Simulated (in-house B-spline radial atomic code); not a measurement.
Orbital energies and mean radii along the 58-electron series, configuration [Kr] 4d10 4f12. The effective charge is n√(-2ε), a non-relativistic measure. Computed with a radial B-spline atomic code at the basis-set limit: Dirac-Hartree-Fock, average of the configuration, finite nuclei.

```csv
ion,Z,energy of 3d5/2 (Eh),mean radius of 3d5/2 (bohr),energy of 4s1/2 (Eh),mean radius of 4s1/2 (bohr),energy of 4p3/2 (Eh),mean radius of 4p3/2 (bohr),energy of 4f5/2 (Eh),mean radius of 4f5/2 (bohr),effective charge of 3d5/2
Re17+,75,-85.037,0.18093,-37.845,0.43798,-31.091,0.47127,-15.827,0.51072,39.124
Os18+,76,-89.248,0.1779,-40.301,0.42889,-33.213,0.46163,-17.465,0.4936,40.081
Ir19+,77,-93.576,0.17497,-42.845,0.42008,-35.407,0.45233,-19.172,0.47778,41.041
Pt20+,78,-98.02,0.17213,-45.476,0.41155,-37.672,0.44335,-20.947,0.46311,42.004
Au21+,79,-102.58,0.16938,-48.197,0.40328,-40.009,0.43469,-22.789,0.44944,42.97
Hg22+,80,-107.25,0.16672,-51.005,0.39526,-42.415,0.42632,-24.699,0.43666,43.938
Tl23+,81,-112.04,0.16413,-53.903,0.38749,-44.893,0.41823,-26.674,0.42469,44.908
Pb24+,82,-116.94,0.16162,-56.891,0.37995,-47.44,0.41042,-28.717,0.41343,45.88
Bi25+,83,-121.96,0.15918,-59.97,0.37263,-50.057,0.40287,-30.825,0.40283,46.853
Po26+,84,-127.09,0.15681,-63.139,0.36553,-52.744,0.39557,-32.999,0.39281,47.828
At27+,85,-132.33,0.15451,-66.402,0.35864,-55.501,0.38851,-35.238,0.38332,48.805
Rn28+,86,-137.68,0.15227,-69.756,0.35194,-58.328,0.38167,-37.543,0.37433,49.782
Fr29+,87,-143.15,0.1501,-73.206,0.34543,-61.224,0.37505,-39.914,0.36579,50.761
Ra30+,88,-148.73,0.14798,-76.751,0.3391,-64.19,0.36864,-42.349,0.35766,51.741
Ac31+,89,-154.42,0.14592,-80.394,0.33294,-67.226,0.36243,-44.849,0.34991,52.721
Th32+,90,-160.22,0.14391,-84.132,0.32695,-70.331,0.35641,-47.414,0.34251,53.703
Pa33+,91,-166.14,0.14196,-87.973,0.32111,-73.507,0.35057,-50.044,0.33544,54.685
U34+,92,-172.16,0.14006,-91.911,0.31543,-76.752,0.3449,-52.739,0.32868,55.668
Np35+,93,-178.3,0.1382,-95.957,0.30989,-80.067,0.3394,-55.498,0.3222,56.651
```

How does the screening of 3d5/2 change?

Z less the effective charge goes from 35.88 at Z = 75 to 36.35 at Z = 93; as the effective charge is taken from the energy by the non-relativistic formula, relativistic binding enters this too.

Cost: 19 timed runs behind this took 0.66 to 1.9 s of wall time each (median 0.97 s), on one thread (processor not recorded).
